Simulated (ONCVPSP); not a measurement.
## Building the ONCV potential for erbium (LDA (Perdew-Zunger), scalar-relativistic).

The input file (ONCVPSP 4.0.1):

```
# ATOM AND REFERENCE CONFIGURATION
# atsym  z   nc   nv     iexc    psfile
  Er 68.00    9    5        3      upf
#
#   n    l    f
    1    0    2.00
    2    0    2.00
    2    1    6.00
    3    0    2.00
    3    1    6.00
    3    2   10.00
    4    0    2.00
    4    1    6.00
    4    2   10.00
    4    3   12.00
    5    0    2.00
    5    1    6.00
    6    0    1.75
    6    1    0.25
#
# PSEUDOPOTENTIAL AND OPTIMIZATION
# lmax
    3
#
#   l,   rc,      ep,       ncon, nbas, qcut
    0    2.40    0.00    3    7    6.20
    1    2.25    0.00    5    8    6.10
    2    2.15    0.10    4    9    4.20
    3    0.90    0.00    4    8   19.90
#
# LOCAL POTENTIAL
# lloc, lpopt,  rc(5),   dvloc0
    3    5    0.90    0.00
#
# VANDERBILT-KLEINMAN-BYLANDER PROJECTORs
# l, nproj, debl
    0    2    3.20
    1    2    0.60
    2    2    2.80
    3    0    3.60
#
# MODEL CORE CHARGE
# icmod, fcfact, rcfact
    0    0.00    0.00
#
# LOG DERIVATIVE ANALYSIS
# epsh1, epsh2, depsh
   -3.00    5.00    0.02
#
# OUTPUT GRID
# rlmax, drl
    6.00    0.01
#
# TEST CONFIGURATIONS
# ncnf
    4
# nvcnf
#   n    l    f
    5
    4    3   12.00
    5    0    2.00
    5    1    6.00
    6    0    2.00
    6    1    0.00
#
    5
    4    3   12.00
    5    0    2.00
    5    1    6.00
    6    0    1.00
    6    1    0.00
#
    5
    4    3   12.00
    5    0    2.00
    5    1    6.00
    6    0    0.00
    6    1    0.00
#
    5
    4    3   12.00
    5    0    2.00
    5    1    6.00
    6    0    0.00
    6    1    2.00
#
```

Command:

```bash
oncvpsp.x < Er.dat > Er.out
```

Output (shortened: citation, most of the input echo, consistency checks and plot data are left out):

```
ONCVPSP  (Optimized Norm-Conservinng Vanderbilt PSeudopotential)
scalar-relativistic version 4.0.1

#   n    l    f        energy (Ha)
    1    0    2.00    -2.1066875E+03
    2    0    2.00    -3.5396804E+02
    2    1    6.00    -3.1319193E+02
    3    0    2.00    -7.9301385E+01
    3    1    6.00    -6.6899297E+01
    3    2   10.00    -5.1348124E+01
    4    0    2.00    -1.5632110E+01
    4    1    6.00    -1.1551278E+01
    4    2   10.00    -6.0855561E+00
    4    3   12.00    -1.3791263E-01
    5    0    2.00    -1.9266291E+00
    5    1    6.00    -9.8964641E-01
    6    0    1.75    -1.5546492E-01
    6    1    0.25    -5.0718820E-02

Reference configufation results
  iterations    46
  all-electron total energy (Ha)   -1.30780880D+04

Begin loop to  construct optimized pseudo wave functions
and semi-local pseudopoentials for all angular momenta

Calculating optimized projector #   1

 for l=   0

    Fraction of norm inside rc  0.985957
    Optimizing pswf for qcut=   6.21 a_B^-1,  ecut=  19.25 Ha
    Residual kinetic energy error=  2.54D-08 Ha

    Energy error per electron        Cutoff
         Ha          eV             Ha
         0.01000     0.27211        4.08
         0.00100     0.02721       10.11
         0.00010     0.00272       12.83
         0.00001     0.00027       15.14

Calculating optimized projector #   2

 for l=   0

    Fraction of norm inside rc  0.110864
    Optimizing pswf for qcut=   6.21 a_B^-1,  ecut=  19.25 Ha
    Residual kinetic energy error=  1.88D-08 Ha

    Energy error per electron        Cutoff
         Ha          eV             Ha
         0.01000     0.27211        2.75
         0.00100     0.02721        8.73
         0.00010     0.00272       12.23
         0.00001     0.00027       14.68

Calculating optimized projector #   1

 for l=   1

    Fraction of norm inside rc  0.908227
    Optimizing pswf for qcut=   6.11 a_B^-1,  ecut=  18.65 Ha
    Residual kinetic energy error=  8.73D-06 Ha

    Energy error per electron        Cutoff
         Ha          eV             Ha
         0.01000     0.27211        5.95
         0.00100     0.02721        7.94
         0.00010     0.00272       15.14
         0.00001     0.00027       19.06

Calculating optimized projector #   2

 for l=   1

    Fraction of norm inside rc  0.024522
    Optimizing pswf for qcut=   6.11 a_B^-1,  ecut=  18.65 Ha
    Residual kinetic energy error=  1.60D-06 Ha

    Energy error per electron        Cutoff
         Ha          eV             Ha
         0.01000     0.27211        3.66
         0.00100     0.02721        5.80
         0.00010     0.00272        9.74
         0.00001     0.00027       15.92

WARNING wellstate: moderately localized bound state found for n= 5 l=  2
WARNING scattering state with energy  0.05000000
WARNING will be used for the first projector

   Wellstate for l =  2  n =  6
     eigenvalue =   0.0500
     asymptotic potential =   0.5500
     half-point radius = 25.3849

   Wellstate for l =  2  n =  7
     eigenvalue =   2.8500
     asymptotic potential =   3.3500
     half-point radius =  3.5730

Calculating optimized projector #   1

 for l=   2

    Fraction of norm inside rc  0.060149
    Optimizing pswf for qcut=   4.21 a_B^-1,  ecut=   8.85 Ha
    Residual kinetic energy error=  1.46D-04 Ha

    Energy error per electron        Cutoff
         Ha          eV             Ha
         0.01000     0.27211        4.16
         0.00100     0.02721        6.80
         0.00010     0.00272        9.53
         0.00001     0.00027       42.51

Calculating optimized projector #   2

 for l=   2

    Fraction of norm inside rc  0.168487
    Optimizing pswf for qcut=   4.21 a_B^-1,  ecut=   8.85 Ha
    Residual kinetic energy error=  9.29D-03 Ha

    Energy error per electron        Cutoff
         Ha          eV             Ha
         0.01000     0.27211        8.86
         0.00100     0.02721       12.44
         0.00010     0.00272       31.94
         0.00001     0.00027       72.67

Calculating optimized projector #   1

 for l=   3

    Fraction of norm inside rc  0.678888
    Optimizing pswf for qcut=  19.89 a_B^-1,  ecut= 197.81 Ha
    Residual kinetic energy error=  6.63D-05 Ha

    Energy error per electron        Cutoff
         Ha          eV             Ha
         0.01000     0.27211      141.29
         0.00100     0.02721      161.52
         0.00010     0.00272      183.20

Construct Vanderbilt / Kleinmman-Bylander projectors

B matrix Hermiticity error, ll=   0
   1   2    1.5499E-04

  Orthonormal projector coefficients  3.6806E+01  9.9356E-01

B matrix Hermiticity error, ll=   1
   1   2    4.4646E-05

  Orthonormal projector coefficients  2.3603E+01  8.1893E-01

B matrix Hermiticity error, ll=   2
   1   2    7.3525E-05

  Orthonormal projector coefficients  2.2812E+01  2.2978E+00

Pseudoatom total energy -192.076896

Diagnostic tests using Vanderbilt-Kleinman-Bylander pseudopotentials
  1 or more projectors used as specified by nproj input data

   l    rcore       rmatch      e in        delta e   norm test  slope test

   0   2.4097620   2.4829276  -1.9266291   0.0000003   1.0001359   1.0001215
   0   2.4097620   2.4829276  -0.1554649   0.0000013   1.0000244   1.0000094

   1   2.2562976   2.3248036  -0.9896464  -0.0000001   1.0001046   1.0001073
   1   2.2562976   2.3248036  -0.0507188   0.0000008   1.0000263   1.0000224

   2   2.1508619   2.2161667   0.0500000  -0.0000038   1.0000386   1.0000386
   2   2.1508619   2.2161667   2.8500000   0.0001043   1.0001181   1.0001181

   3   0.9034525   0.9308833  -0.1379126   0.0000638   0.9999786   0.9998872

 Testing for bound ghosts
   n   l    E NL Schr. Eq   E Basis Diag.   E Cutoff

       0                      -29.433643     32.98  WARNING - GHOST(-)
   1   0       -1.926629       -1.919409     32.98
   2   0       -0.155464       -0.140762     32.98

       1                      -16.355739     59.72  WARNING - GHOST(-)
   2   1       -0.989646       -0.988552     59.72
   3   1       -0.050718        0.021781     59.72

   3   2       -0.050365       -0.032169     95.65

 Testing for highly-localized positive-energy ghosts
       l    <radius>/rc     E Basis Diag.   E Cutoff

       0        0.419019        1.150971     32.98  WARNING - GHOST(+)

       2        0.199311        2.000974     95.65  WARNING - GHOST(+)

Test configuration 0

   n   l     f        eae           eps        diff
   1   0  2.0000-2106.68747605
   2   0  2.0000 -353.96803815
   2   1  6.0000 -313.19193298
   3   0  2.0000  -79.30138486
   3   1  6.0000  -66.89929736
   3   2 10.0000  -51.34812448
   4   0  2.0000  -15.63210985
   4   1  6.0000  -11.55127758
   4   2 10.0000   -6.08555612
   4   3 12.0000   -0.13791263   -0.13784887    6.38D-05
   5   0  2.0000   -1.92662909   -1.92662880    2.89D-07
   5   1  6.0000   -0.98964641   -0.98964649   -7.87D-08
   6   0  1.7500   -0.15546492   -0.15546358    1.33D-06
   6   1  0.2500   -0.05071882   -0.05071802    7.99D-07

    Total energies and differences
      AE_ref= -1.30780880D+04  AE_tst= -1.30780880D+04  dif=  0.00D+00
      PS_ref= -1.92076896D+02  PS_tst= -1.92076896D+02  dif= -1.05D-12
      PSP excitation error=  1.05D-12

Test configuration 1

   n   l     f        eae           eps        diff
   1   0  2.0000-2106.67283639
   2   0  2.0000 -353.95351610
   2   1  6.0000 -313.17739924
   3   0  2.0000  -79.28703952
   3   1  6.0000  -66.88494928
   3   2 10.0000  -51.33375730
   4   0  2.0000  -15.61766196
   4   1  6.0000  -11.53679718
   4   2 10.0000   -6.07102870
   4   3 12.0000   -0.12329451   -0.12308374    2.11D-04
   5   0  2.0000   -1.91154963   -1.91160929   -5.97D-05
   5   1  6.0000   -0.97469840   -0.97471541   -1.70D-05
   6   0  2.0000   -0.14666437   -0.14665227    1.21D-05

    Total energies and differences
      AE_ref= -1.30780880D+04  AE_tst= -1.30781141D+04  dif= -2.61D-02
      PS_ref= -1.92076896D+02  PS_tst= -1.92102909D+02  dif= -2.60D-02
      PSP excitation error= -8.82D-05

Test configuration 2

   n   l     f        eae           eps        diff
   1   0  2.0000-2106.91865902
   2   0  2.0000 -354.19831087
   2   1  6.0000 -313.42233219
   3   0  2.0000  -79.53045908
   3   1  6.0000  -67.12839664
   3   2 10.0000  -51.57733534
   4   0  2.0000  -15.86167560
   4   1  6.0000  -11.78102681
   4   2 10.0000   -6.31556421
   4   3 12.0000   -0.36834295   -0.36880170   -4.59D-04
   5   0  2.0000   -2.15930511   -2.15913867    1.66D-04
   5   1  6.0000   -1.22165180   -1.22176765   -1.16D-04
   6   0  1.0000   -0.34313318   -0.34317921   -4.60D-05

    Total energies and differences
      AE_ref= -1.30780880D+04  AE_tst= -1.30778706D+04  dif=  2.17D-01
      PS_ref= -1.92076896D+02  PS_tst= -1.91859791D+02  dif=  2.17D-01
      PSP excitation error=  3.52D-04

Test configuration 3

   n   l     f        eae           eps        diff
   1   0  2.0000-2107.20475873
   2   0  2.0000 -354.48242989
   2   1  6.0000 -313.70665937
   3   0  2.0000  -79.81229628
   3   1  6.0000  -67.41027487
   3   2 10.0000  -51.85942330
   4   0  2.0000  -16.14443072
   4   1  6.0000  -12.06411525
   4   2 10.0000   -6.59911511
   4   3 12.0000   -0.65239759   -0.65375392   -1.36D-03
   5   0  2.0000   -2.44718485   -2.44641583    7.69D-04
   5   1  6.0000   -1.50737510   -1.50734182    3.33D-05

    Total energies and differences
      AE_ref= -1.30780880D+04  AE_tst= -1.30774233D+04  dif=  6.65D-01
      PS_ref= -1.92076896D+02  PS_tst= -1.91412347D+02  dif=  6.65D-01
      PSP excitation error=  1.90D-04

Test configuration 4

   n   l     f        eae           eps        diff
   1   0  2.0000-2106.77982453
   2   0  2.0000 -354.05950638
   2   1  6.0000 -313.28345920
   3   0  2.0000  -79.39163516
   3   1  6.0000  -66.98956259
   3   2 10.0000  -51.43852413
   4   0  2.0000  -15.72310752
   4   1  6.0000  -11.64250095
   4   2 10.0000   -6.17710333
   4   3 12.0000   -0.22999194   -0.23108794   -1.10D-03
   5   0  2.0000   -2.02181778   -2.02130645    5.11D-04
   5   1  6.0000   -1.08352806   -1.08326091    2.67D-04
   6   1  2.0000   -0.08710283   -0.08713800   -3.52D-05

    Total energies and differences
      AE_ref= -1.30780880D+04  AE_tst= -1.30778915D+04  dif=  1.97D-01
      PS_ref= -1.92076896D+02  PS_tst= -1.91880657D+02  dif=  1.96D-01
      PSP excitation error=  3.31D-04
```

Note: ghosts flagged at negative energy: s at -800.9 eV, p at -445.1 eV; GHOST(+) flagged for s at 31.3 eV, d at 54.4 eV. A true bound ghost makes a file unfit for plane-wave use.

The run took about 7.7 s on one core of a shared server CPU.
